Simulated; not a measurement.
C6H13 (SMILES [CH2]CCCCC), doublet, at a GFN2-xTB geometry. Base run: HF/def2-SVP.

The input:
Input:
```yaml
crystal:
  periodic: [false, false, false]
  atoms:
    - {symbol: C, position_ang: [-2.98430396, -0.66041146, -0.04973240]}
    - {symbol: C, position_ang: [-1.58600614, -0.51915247, 0.38081968]}
    - {symbol: C, position_ang: [-0.85691671, 0.60359329, -0.40073596]}
    - {symbol: C, position_ang: [0.57074552, 0.84124676, 0.08712427]}
    - {symbol: C, position_ang: [1.52002337, -0.31817981, -0.20726247]}
    - {symbol: C, position_ang: [2.95401446, 0.02034191, 0.18271071]}
    - {symbol: H, position_ang: [-3.22259204, -1.20158113, -0.94514443]}
    - {symbol: H, position_ang: [-3.76064498, -0.08153014, 0.41167488]}
    - {symbol: H, position_ang: [-1.53785710, -0.27248627, 1.44434508]}
    - {symbol: H, position_ang: [-1.04629639, -1.45351122, 0.20928618]}
    - {symbol: H, position_ang: [-0.84553535, 0.34537543, -1.46144559]}
    - {symbol: H, position_ang: [-1.43041506, 1.52616864, -0.28778204]}
    - {symbol: H, position_ang: [0.55920612, 1.03502542, 1.16245642]}
    - {symbol: H, position_ang: [0.95525016, 1.73927111, -0.40434564]}
    - {symbol: H, position_ang: [1.48038554, -0.55392746, -1.27334677]}
    - {symbol: H, position_ang: [1.20274833, -1.20545720, 0.34319572]}
    - {symbol: H, position_ang: [3.61586505, -0.81709521, -0.02581457]}
    - {symbol: H, position_ang: [3.01601134, 0.25037650, 1.24428674]}
    - {symbol: H, position_ang: [3.30853527, 0.88474228, -0.37490878]}
basis:
  gaussian:
    orbitals: def2-SVP
hamiltonian:
  xc: hf
magnetization: {spin_polarized: true, initial_magnetization: 1}
```

Variants of this job, named by their change:

```json
[
 {"change": "base", "ΔE vs base (mEh)": "0.000"},
 {"change": "fitting.mean_field = cc-pVTZ-JKFIT", "ΔE vs base (mEh)": "0.000"},
 {"change": "point_charge = charge:1.0 position_ang:-5.07, -4.5277, 0.2799", "ΔE vs base (mEh)": "-4.443"},
 {"change": "point_charge = charge:0.5 position_ang:0.9945, 6.8339, 0.0787", "ΔE vs base (mEh)": "-0.159"},
 {"change": "nuclear_model = gaussian", "ΔE vs base (mEh)": "0.019"},
 {"change": "forces = on", "ΔE vs base (mEh)": "-0.013"},
 {"change": "lower_state_search = off", "ΔE vs base (mEh)": "0.000"},
 {"change": "fitting.mean_field = def2-universal-JKFIT", "ΔE vs base (mEh)": "0.041"},
 {"change": "accuracy = high", "ΔE vs base (mEh)": "-0.015"},
 {"change": "lower_state_search = light", "ΔE vs base (mEh)": "0.000"},
 {"change": "point_charge = charge:-1.0 position_ang:6.667, -0.3006, 2.0456", "ΔE vs base (mEh)": "-1.771"}
]
```
